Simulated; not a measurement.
The ytterbium ion Yb4+, configuration [Kr] 4d10 4f12 5s1 5p6 5d1 (not the ground configuration). All-electron calculation, Dirac Kohn-Sham, SOGGA, spin-unpolarised, spherical densities, point nucleus; open shells are shared between the two j in proportion to 2j + 1. Program: a radial shooting solver on a logarithmic mesh with Libxc functionals.

Unscreened Slater integrals over Kohn-Sham orbitals (cm^-1). Large and small components are both included. Empty in this configuration: 6s1/2.

\begin{tabular}{lr}
integral & value \\ \hline
F0(5d5/2,5d5/2) & 109560 \\
F2(5d5/2,5d5/2) & 58238 \\
F4(5d5/2,5d5/2) & 38918 \\
F0(5d5/2,5d3/2) & 110600 \\
F2(5d5/2,5d3/2) & 58746 \\
G2(5d5/2,5d3/2) & 58706 \\
G4(5d5/2,5d3/2) & 39228 \\
F0(5d5/2,4f7/2) & 138670 \\
F2(5d5/2,4f7/2) & 35443 \\
F4(5d5/2,4f7/2) & 17351 \\
G1(5d5/2,4f7/2) & 15273 \\
G3(5d5/2,4f7/2) & 13002 \\
G5(5d5/2,4f7/2) & 10061 \\
F0(5d5/2,4f5/2) & 138900 \\
F2(5d5/2,4f5/2) & 34986 \\
F4(5d5/2,4f5/2) & 17023 \\
G1(5d5/2,4f5/2) & 14707 \\
G3(5d5/2,4f5/2) & 12623 \\
G5(5d5/2,4f5/2) & 9789.6 \\
F0(5d5/2,6s1/2) & 85586 \\
G2(5d5/2,6s1/2) & 22740 \\
F0(5d3/2,5d3/2) & 111680 \\
F2(5d3/2,5d3/2) & 59318 \\
F0(5d3/2,4f7/2) & 141100 \\
F2(5d3/2,4f7/2) & 36792 \\
G3(5d3/2,4f7/2) & 13741 \\
G5(5d3/2,4f7/2) & 10600 \\
F0(5d3/2,4f5/2) & 141330 \\
F2(5d3/2,4f5/2) & 36325 \\
G1(5d3/2,4f5/2) & 15744 \\
G3(5d3/2,4f5/2) & 13367 \\
F0(5d3/2,6s1/2) & 85987 \\
G2(5d3/2,6s1/2) & 21724 \\
F0(4f7/2,4f7/2) & 292390 \\
F2(4f7/2,4f7/2) & 139420 \\
F4(4f7/2,4f7/2) & 87548 \\
F6(4f7/2,4f7/2) & 63003 \\
F0(4f7/2,4f5/2) & 294430 \\
F2(4f7/2,4f5/2) & 140440 \\
F4(4f7/2,4f5/2) & 88199 \\
G2(4f7/2,4f5/2) & 140000 \\
G4(4f7/2,4f5/2) & 87939 \\
G6(4f7/2,4f5/2) & 63292 \\
F0(4f7/2,6s1/2) & 97752 \\
G3(4f7/2,6s1/2) & 4340.0 \\
F0(4f5/2,4f5/2) & 296500 \\
F2(4f5/2,4f5/2) & 141500 \\
F4(4f5/2,4f5/2) & 88880 \\
F0(4f5/2,6s1/2) & 97858 \\
G3(4f5/2,6s1/2) & 4267.7 \\
F0(6s1/2,6s1/2) & 75073 \\
\end{tabular}

Run time: the calculation behind this took 0.15 s (wall time) on one thread (processor not recorded).
